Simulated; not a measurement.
Calculated with an electronic-structure code (gas phase, PBE0-D4/def2-TZVP geometries, no zero-point term in ΔE). CBS: MP2 limit from def2 TZ/QZ plus the TZ coupled-cluster correction, frozen cores. This one scheme is used for every species. For Ge outer-core shells are correlated without core-valence functions, which leaves a few kJ/mol of doubt a bond. Scalar relativity is left out up to krypton. Each species was taken in one conformer, which may not be the lowest.

`[NH2][GeH2][OH]` + `C#CC` → `CC#[C][GeH2][NH2]` + H₂O  (formal exchange of groups at a Ge–O bond)

`[NH2][GeH2][OH]`:

Z-matrix (Å, degrees):
```
Ge
O 1 1.780
N 1 1.819 2 104.8
H 1 1.538 2 111.2 3 -115.1
H 1 1.549 2 106.5 3 123.0
H 2 0.959 1 112.2 3 -147.4
H 3 1.009 1 115.8 2 -150.0
H 3 1.009 1 117.0 2 77.3
```

`C#CC`:

```xyz
7

C    -0.969    1.319    0.461
C    -0.285    0.388    0.136
C     0.541   -0.736   -0.257
H    -1.575    2.144    0.750
H     0.249   -1.641    0.282
H     0.444   -0.935   -1.327
H     1.594   -0.540   -0.043
```

`CC#[C][GeH2][NH2]`:

Cartesian coordinates in Å:
```
C -0.380 1.172 -2.484
C -0.338 0.692 -1.118
C -0.306 0.293 0.023
Ge -0.228 -0.360 1.811
N 1.034 -1.675 2.056
H 0.487 0.819 -3.048
H -1.281 0.821 -2.994
H -0.379 2.264 -2.513
H 0.144 0.804 2.738
H -1.591 -0.967 2.166
H 1.977 -1.363 1.867
H 0.862 -2.501 1.497
```

H₂O:

Z-matrix (Å, degrees):
```
O
H 1 0.960
H 1 0.960 2 105.1
```

```
            species  CCSD(T)/CBS(def2) energy (Eh)
  `[NH2][GeH2][OH]`                    -2209.02804
             `C#CC`                     -116.49627
`CC#[C][GeH2][NH2]`                    -2249.14278
                H₂O                      -76.37941
```

(1) Work out ΔE.

Largest T1 diagnostic among the species: 0.011.

## Answers

(1) ΔE = (-2249.14278) + (-76.37941) − (-2209.02804) − (-116.49627) = 0.00212 Eh = +1.3 kcal/mol.

In def2-TZVPP, CCSD(T) changes the Hartree–Fock value by −3.6 kcal/mol (the triples alone add −0.5 kcal/mol) and MP2 changes it by −4.2 kcal/mol. The D4 term adds −1.0 kcal/mol with B3LYP and −0.6 kcal/mol with PBE0; it sums over pairs of atoms, weighted by their polarisabilities, and B3LYP, whose exchange is more repulsive, gets the larger term.

B3LYP here is the variant with VWN-RPA as its local correlation; programs differ in this.

Wall-clock times of runs on species here (3 to 12 atoms): PBE0-D4/def2-TZVPP single point (4 runs), 0.2 to 2.5 s each; PBE0-D4/def2-TZVP relaxation (4 runs), 0.8 to 21 s each; PBE0-D4/def2-TZVP vibrational analysis (3 runs), 0.8 to 89 s each; CCSD(T)/def2-TZVPP single point (4 runs), 0.3 to 77 s each. They ran on 2 to 4 threads of Arm Neoverse V1 or Intel Xeon 6975P-C (where recorded). Some hosts were shared with other jobs. The program was a development build.
